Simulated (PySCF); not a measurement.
# Vertical ionisation of several complexes

Computed with PySCF 2.14.0, BP86, def2-SVP on the ligands and scalar-relativistic core potentials on the metal (def2; Stuttgart 1997 for actinides; CRENBL for Ra), no spin-orbit coupling, vacuum. One electron is taken off at the relaxed geometry; the lower of the one or two spin states computed is given. Charges are Mulliken's.

```
      compound    state  point group  M–first ligand (Å)  ionisation energy (eV)  −ε(HOMO) (eV)  state after  change of charge on M (e)  spin on M after (e)
     [BiCl3]2+  singlet          D3h               2.396                   22.32          19.41      doublet                       0.15                -0.07
   [Ra(H2O)]2+  singlet          C2v               2.679                   22.85          17.36      doublet                       0.14                 0.00
  [Ra(H2O)9]2+  singlet          D3h               2.948                   15.39          13.28      doublet                       0.11                -0.02
       [ThO]2+  singlet          C∞v               1.777                   24.17          19.62      doublet                       0.74                 0.22
[OsO3(H2O)2]2+  singlet           Cs               1.714                   23.27          19.95      doublet                       0.14                -0.09
```

(1) What follows for compound [Pb(CCH)2]2+, state singlet, point group D∞h, M–first ligand (Å) 1.998?

One start shape was tried for each compound. Distances are means of the shortest metal–ligand contacts. Small gap, closed shell not tested for a spin-broken solution: [BiCl3]2+. Open shells may have lower solutions than those found. Not shown here to be minima: [Ra(H2O)9]2+.

## Answers

(1) ionisation energy (eV): 20.88, −ε(HOMO) (eV): 18.04, state after: doublet, change of charge on M (e): 0.23, spin on M after (e): -0.07.

Cost: 18 timed runs behind this (inputs of 2 to 28 atoms) took 0.8 s to 2.9 min of wall time each (median 11 s), on 2 to 4 threads of various Arm Neoverse and Intel Xeon processors. The hosts were shared with other jobs, which can slow a run.
